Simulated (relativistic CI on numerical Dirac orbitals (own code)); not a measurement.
Radial Dirac CI calculation of Bk14+.

Command:

```sh
python run_levels.py task.json out
```

Input:

```
atom Bk  Z=97  charge=14  electrons=83
nucleus A=247  rms_radius_fm=5.8153
hamiltonian dirac-coulomb  breit=on  qed=on  c_scale=1.25
orbitals kli  potential=per-configuration
slater_scale 1
correlation none
mixing on
grid step=0.008 r_max=17.3
scf mixing=0.4 start=green max_iterations=150 tolerance=1e-06 node_fill=0.05
configurations
  [Xe] 4f14 5d10 5f2 6s2 6p
  [Xe] 4f14 5d10 6s2 6p3
end
```

Output:

```
SCF 1: [Xe] 4f14 5d10 5f2 6s2 6p
 iter      energy (Ha)   residual   last orbital (Ha)
    1    -30561.093693   6.19e+00    -14.29056
    2    -30759.586304   2.62e+00    -10.70383
    3    -30798.186545   3.47e-01     -8.58891
    4    -30798.874468   2.00e-01     -8.60262
    5    -30799.050509   1.55e-02     -8.40083
    6    -30799.050311   4.29e-03     -8.38982
    7    -30799.051141   1.61e-04     -8.38851
    8    -30799.051132   2.37e-05     -8.38816
    9    -30799.051130   3.85e-05     -8.38817
   10    -30799.051135   1.16e-06     -8.38819
   11    -30799.051134   1.13e-07     -8.38819
SCF 2: [Xe] 4f14 5d10 6s2 6p3
 iter      energy (Ha)   residual   last orbital (Ha)
    1    -30572.124542   6.02e+00    -14.29056
    2    -30759.278622   2.57e+00    -10.81323
    3    -30797.147228   3.09e-01     -8.73222
    4    -30797.715240   1.89e-01     -8.75146
    5    -30797.881554   4.66e-03     -8.57734
    6    -30797.881862   3.93e-03     -8.57280
    7    -30797.882403   5.13e-04     -8.57269
    8    -30797.882369   5.91e-05     -8.57218
    9    -30797.882371   3.80e-05     -8.57218
   10    -30797.882374   1.54e-06     -8.57220
   11    -30797.882374   5.86e-08     -8.57220
orbital energies (Ha): 5p3/2 -17.8647  5d3/2 -13.9697  5d5/2 -13.6735  6s -9.7680  5f5/2 -9.0814  5f7/2 -9.0208  6p1/2 -8.8494  6p3/2 -8.3882
configuration averages (Ha): Dirac-Coulomb, Breit, QED
  5f2 6p                      -30799.051134   27.291612   22.521381
  6p3                         -30797.882374   27.308798   22.526029
levels: no., configuration, term, J, E (cm-1), weight
   1 5f2 6p                 4I*  9/2              0.0  0.60
   2 5f2 6p                 4H*  7/2          11585.9  0.49
   3 5f2 6p                 4G*  5/2          11988.6  0.69
   4 5f2 6p                 4I*  11/2         15134.1  0.54
   5 5f2 6p                 4H*  9/2          16318.9  0.32
   6 5f2 6p                 2D*  3/2          17735.4  0.44
   7 5f2 6p                 4G*  7/2          19531.4  0.42
   8 5f2 6p                 4F*  5/2          22824.8  0.33
   9 5f2 6p                 4G*  9/2          25417.0  0.28
  10 5f2 6p                 4G*  11/2         27082.2  0.53
  11 5f2 6p                 2I*  13/2         27744.9  0.34
  12 5f2 6p                 2F*  7/2          29552.6  0.34
  13 5f2 6p                 2F*  7/2          35864.3  0.33
  14 5f2 6p                 2D*  3/2          38418.7  0.30
lowest total energy -30749.690869 Ha
end: converged
```

Against the reference input this run has: speed of light × 1.25, SCF tolerance 1e-06, grid step 0.008. The reference run ends at -32052.582045 Ha with Breit and QED terms. With a changed speed of light or nuclear radius the levels are not those of the real ion, and the QED model is not rescaled.

Levels that differ in their count of f electrons can be misplaced by tens of thousands of cm⁻¹.
